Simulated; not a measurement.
Problem. Coulomb parameter of the 4f shell of neutral gadolinium in the model configuration [Xe] 4f6 5d1 6s2 6p1, as a second difference U = [E(n + 0.5) + E(n - 0.5) - 2 E(n)] / (0.5)^2 with all orbitals relaxed. "Bare": the charge of the atom changes with n. "Screened": the 6p shell takes up the change at fixed total charge, which measures U(4f,4f) + U(6p,6p) - 2 U(4f,6p). Method: scalar-relativistic Kohn-Sham, PBE, spin-unpolarised, spherical densities, point nucleus; computed with a radial shooting solver on a logarithmic mesh with Libxc functionals. Estimate both.

Solution. U(bare) = 15.588 eV, U(screened by 6p) = 9.811 eV, against the Slater integral F0(4f,4f) = 31.059 eV with frozen orbitals. The step up makes a negative ion, whose loosely bound charge lowers the bare value.

Cost: 5 timed runs behind this took 0.16 to 0.17 s of wall time each (median 0.16 s), on one thread (processor not recorded).
